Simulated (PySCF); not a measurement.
Species: C2H8B2.
Numbering: `[BH2:1][B:2]([CH3:3])[CH3:4]`

Lines to be assigned: B 1s: 195.27 (area 1), 195.60 (area 1) eV; C 1s: 290.10 eV.

Theory: delta-SCF UKS SCAN, pcX-2 on the ionised atom, pcseg-1 elsewhere, spin-free X2C (PySCF). Geometry: PBE0-D3(BJ)/def2-SVP; no solvent, vibrations or thermal averaging.

(1) Assign the B 1s lines to atoms.

## Answers

(1) 195.27 eV: B2 (three-coordinate boron); 195.60 eV: B1 (three-coordinate boron). The listed B 1s values span 0.33 eV, from B2 (bonded to 2 C and B) to B1 (bonded to 2 H and B).

Bonded neighbours of each site: B1: 2 H and B; B2: 2 C and B; C3/C4: 3 H and B.

Give the binding energy of C 1s of C3/C4 in hartree and in kJ/mol.

290.10 eV = 10.6610 Eh = 27990 kJ/mol.

Topologically equivalent atoms share the value of their first member; where this conformer doesn't relate them by symmetry, their own values could differ. Spin contamination (⟨S²⟩ against 0.75 for a pure doublet) is marked for B 1s of B1 (0.87), which makes this value less certain.

Time and hardware: the PySCF run behind this (12 atoms in its input) took 18 s on one thread (processor not recorded).
